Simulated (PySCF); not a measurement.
## A series of derivatives of C1CO[SiH2]C1

Parent skeleton `[CH2:1]1[CH2:2][O:3][SiH2:4][CH2:5]1`; one hydrogen on atom 2 is replaced by X. Hydrogens on one atom are averaged.

PySCF 2.14.0 with density-fitted response routines calculation with PBE0/pcSseg-1 with gauge-including orbitals and PBE0-D3(BJ)/def2-SVP geometry; one conformer, in vacuum, non-relativistic.

Shifts are taken against calculated references (same method and geometry level): 13C, 29Si, 1H against TMS; 17O against H2O.

Parent (X = H): C1 29.2, C2 70.2, O3 35.2, Si4 5.8, C5 9.3, H(C1) 1.75, H(C2) 3.86, H(Si4) 4.94, H(C5) 0.91 ppm. Effects are Δδ = δ(X) − δ(H), positive for deshielding.

Q: Order these by the shift of H(C2), most shielded first.
A. X = CH2Cl
B. X = CH2F
C. X = N=CH2

A: A (-0.24 ppm), B (-0.06 ppm), C (+1.90 ppm).

Q: Order these by the shift of C2, most shielded first.
A. X = N=CH2
B. X = CH2Cl
C. X = CH2F

A: C (+7.9 ppm), B (+10.7 ppm), A (+25.5 ppm).

Experimental scales use liquid or dissolved standards, which lie at an offset from isolated H2O (liquid H2O: subtract about 36 ppm).

Run times: 4 timed runs behind this (PBE0/pcSseg-1 NMR shielding; inputs of 13 to 16 atoms) took 12 to 85 s of wall time each, on one thread of Arm Neoverse V1 or Intel Xeon at 2.5 GHz (where recorded). Some hosts were shared, so the times are rough.
